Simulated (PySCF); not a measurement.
Compound: C2H9AsGaNO.
Z-matrix (Å and degrees, PBE0-D3(BJ)/def2-SVP geometry), rows numbered from 1:
```
C 
C   1  1.5140
O   2  1.2355  1  119.61
N   2  1.3422  1  117.22  3   178.80
Ga  4  1.9338  2  125.07  1   179.99
As  5  2.5435  4   96.71  2    10.12
H   1  1.1001  2  111.51  3   134.42
H   1  1.0960  2  109.19  3    13.00
H   1  1.1014  2  109.75  3  -106.11
H   4  1.0141  2  114.73  1    -0.22
H   5  1.5729  4  113.97  2   -95.86
H   5  1.5727  4  112.25  2   119.00
H   6  1.5005  5  121.30  4    55.15
H   6  1.5276  5  114.46  4   171.97
H   6  1.4993  5  119.12  4   -72.69
```

Method used: core-valence-separated Tamm–Dancoff BHandHLYP/aug-pcX-1 (pcseg-1 on H, def2-SVPD on As, def2-SVPD on Ga) in PySCF, non-relativistic, gas phase, PBE0-D3(BJ)/def2-SVP geometry. No empirical shift is added; at this level the pattern usually sits a few eV under experiment.

Q: List the nitrogen K-edge absorption lines.

A: 
| E (eV) | f | core hole on | main final orbital |
| --- | --- | --- | --- |
| 399.04 | 0.0267 | N4 | LUMO+5 (33 %) |
| 399.44 | 0.0139 | N4 | LUMO+1 (32 %) |
| 400.48 | 0.0113 | N4 | LUMO (39 %) |
| 400.57 | 0.0166 | N4 | spread |
| 401.26 | 0.0042 | N4 | spread |
| 401.50 | 0.0030 | N4 | LUMO+3 (43 %) |
| 401.62 | 0.0006 | N4 | LUMO+2 (40 %) |

The first line with a tenth or more of the strongest one's intensity is at 399.04 eV (f = 0.027), with the hole on N4 (amide nitrogen). It is also the strongest listed.

Q: What does the O 1s absorption edge look like?

A: 
| E (eV) | f | core hole on | main final orbital | polarisation |
| --- | --- | --- | --- | --- |
| 530.00 | 0.0373 | O3 | LUMO+5 (37 %) | normal to the local trigonal plane |
| 532.49 | 0.0024 | O3 | LUMO (56 %) | in the local trigonal plane |
| 532.73 | 0.0023 | O3 | LUMO+1 (46 %) | in the local trigonal plane |
| 533.22 | 0.0002 | O3 | LUMO+3 (78 %) | – |
| 533.46 | 0.0068 | O3 | spread | in the local trigonal plane |
| 533.68 | 0.0014 | O3 | LUMO+2 (68 %) | in the local trigonal plane |
| 533.85 | 0.0019 | O3 | LUMO+4 (30 %) | in the local trigonal plane |

The first line with a tenth or more of the strongest one's intensity is at 530.00 eV (f = 0.037), with the hole on O3 (amide oxygen), polarised normal to the local trigonal plane: a 1s→π* resonance. It is also the strongest listed.

Q: List the carbon K-edge absorption lines.

A: 
| E (eV) | f | core hole on | main final orbital | polarisation |
| --- | --- | --- | --- | --- |
| 284.77 | 0.0865 | C2 | LUMO+5 (43 %) | normal to the local trigonal plane |
| 285.42 | 0.0088 | C1 | LUMO+1 (70 %) | – |
| 285.58 | 0.0119 | C1 | LUMO+5 (67 %) | – |
| 286.48 | 0.0290 | C1 | LUMO+6 (32 %) | – |
| 286.87 | 0.0105 | C1 | spread | – |
| 286.92 | 0.0123 | C1 | LUMO (34 %) | – |
| 287.07 | 0.0041 | C1 | spread | – |
| 287.52 | 0.0047 | C1 | spread | – |
| 287.69 | 0.0026 | C1 | LUMO+3 (52 %) | – |
| 287.79 | 0.0051 | C1 | LUMO+3 (36 %) | – |
| 287.92 | 0.0080 | C1 | LUMO+4 (31 %) | – |

The first line with a tenth or more of the strongest one's intensity is at 284.77 eV (f = 0.086), with the hole on C2 (amide carbonyl carbon), polarised normal to the local trigonal plane: a 1s→π* resonance. It is also the strongest listed.

Roots within 0.03 eV whose holes lie on the same, on equivalent or on shared atoms are summed into one line, and the highest roots are left out, as the search may have cut off their partners. Final orbitals are the ground state's empty Kohn–Sham orbitals. A dash: too weak, shared between unlike atoms, or no plane or axis to refer to.

Q: What is the summed oscillator strength of the listed N K lines, and their intensity-weighted mean energy?

A: Σf = 0.076 over 7 lines from 399.04 to 401.62 eV; the weighted mean is 399.90 eV. The strongest line holds 35 % of the sum.

The ionisation thresholds weren't computed; near and above them a finite basis only mimics Rydberg series and continuum. Relativistic effects, spin–orbit coupling among them, are left out although an element past zinc is present.

One conformer stands for the species.

Time and hardware: the PySCF run behind this (15 atoms in its input) took 41 s (wall time) on one thread of Intel Xeon at 2.8 GHz, with a peak memory of 1.2 GiB. The host was shared with other jobs.
